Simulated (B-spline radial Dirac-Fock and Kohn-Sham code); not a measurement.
# Electron momentum distribution of Np⁶⁹⁺: Compton profiles

System: neptunium as Np⁶⁹⁺, 1s2 2s2 2p6 3s2 3p6 3d6.

These are calculated numbers from a radial finite-basis atomic code; the model is the impulse approximation on configuration-average Dirac-Fock orbitals. pz is in atomic units of momentum; subshell profiles are per electron, for a selection of subshells; open shells are spread over both j values by their weights.

```tsv
pz	J total	J 2p1/2	J 2p3/2	J 3p3/2	J 3d5/2
0	0.6013	0.0125	0.0149	0.0350	0.0232
1	0.5996	0.0125	0.0149	0.0350	0.0232
1.2	0.5988	0.0125	0.0149	0.0350	0.0232
1.4	0.5979	0.0125	0.0149	0.0350	0.0232
1.6	0.5969	0.0125	0.0149	0.0350	0.0232
1.8	0.5957	0.0125	0.0149	0.0350	0.0232
2	0.5944	0.0125	0.0149	0.0350	0.0232
2.5	0.5904	0.0125	0.0149	0.0349	0.0232
3	0.5856	0.0125	0.0149	0.0348	0.0232
4	0.5734	0.0125	0.0149	0.0345	0.0232
5	0.5578	0.0125	0.0149	0.0338	0.0232
7	0.5172	0.0125	0.0148	0.0311	0.0230
10	0.4395	0.0123	0.0146	0.0240	0.0221
15	0.3048	0.0118	0.0136	0.0106	0.0178
20	0.2045	0.0108	0.0119	0.00357	0.0117
30	0.09992	0.00792	0.00763	0.00173	0.00344
40	0.05352	0.00504	0.00413	0.00140	0.000872
60	0.01909	0.00174	0.00103	0.000410	6.76e-05
100	0.004689	0.000245	8.21e-05	3.09e-05	1.33e-06
```

J(0) = 0.6013. The 3p3/2 subshell gives the largest part, 23 %.

Mean momentum ⟨p⟩ by subshell (a.u.): 1s1/2 114, 2s1/2 40.6, 2p1/2 52.6, 2p3/2 42.1, 3s1/2 21.1, 3p1/2 24.9, 3p3/2 21.9, 3d3/2 26.1, 3d5/2 25.2.
